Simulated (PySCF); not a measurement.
Species: C₄H₆O₃.
Numbering: `[CH3:1][O:2][C:3](=[O:4])[C@@H:5]1[CH2:6][O:7]1` (hydrogens: H8, H9, H10 on C1; H11 on C5; H12, H13 on C6)

The closed-shell SCF was solved with PySCF and density fitting under several settings on one GFN2-xTB geometry (grid level 2 and gas phase unless stated).

```tsv
settings	basis functions	SCF cycles	E (Eh)	HOMO (eV)	LUMO (eV)	dipole (D)
PBE0/pcSseg-1	149	15	-381.2061	-7.99	-0.18	2.08
PBE0/def2-SVPD	197	15	-380.9871	-8.14	-0.35	2.07
mPW1PW91/6-31G*, IEF-PCM chloroform, start guess sap	110	13	-381.5681	-7.84	0.03	2.33
wB97X-D/cc-pVDZ, energy threshold 1e-06 Eh	128	8	-381.5593	-9.66	1.95	1.93
OPBE/def2-SVPD	197	16	-381.2432	-6.42	-1.32	1.99
```

Q: Estimate the row for these settings: OLYP/STO-3G, level shift 0.1 Eh.

A: 
```csv
settings,basis functions,SCF cycles,E (Eh),HOMO (eV),LUMO (eV),dipole (D)
"OLYP/STO-3G, level shift 0.1 Eh",41,11,-376.6067,-2.52,2.12,1.35
```

Q: Over all rows, what range does the HOMO–LUMO gap span?

A: From 4.64 eV (OLYP/STO-3G, level shift 0.1 Eh) to 11.61 eV (wB97X-D/cc-pVDZ, energy threshold 1e-06 Eh). The functional of the narrowest has no exact exchange, that of the widest range-separated exact exchange.

Q: Compare two rows with the functional PBE0: PBE0/def2-SVPD and PBE0/pcSseg-1. Which energy is lower, and by how much?

A: PBE0/pcSseg-1 (149 functions) lies 0.2190 Eh or 137 kcal/mol below PBE0/def2-SVPD (197 functions). The smaller set gives the lower energy; the two sets aren't nested, so the variational bound doesn't order them by size.

wB97X-D ran without the empirical dispersion term, which would shift the total energy alone. Cycle counts include a coarse-grid stage where the run had one. All basis functions are spherical, in the Pople sets too. Geometry: GFN2-xTB, one conformer.

Shape of the structure used: `[CH3:1][O:2][C:3](=[O:4])[C@@H:5]1[CH2:6][O:7]1`: C1–O2–C3–O4 -2°, O2–C3–C5–C6 38°.

Wall time of the runs with 13 atoms in the input: OLYP/STO-3G indirect spin-spin coupling, 9.7 s; mPW1PW91/6-31G* NMR shielding, 23 s; PBE0/pcSseg-1 NMR shielding, 23 s; TDDFT wB97X-D/cc-pVDZ, 28 s; PBE0/def2-SVPD NMR shielding, 41 s; TDDFT OPBE/def2-SVPD, 86 s. They ran on one thread of AMD EPYC 7571 (where recorded). The times give a sense of scale, and aren't a controlled comparison. Some hosts were shared with other jobs, which can slow a run.
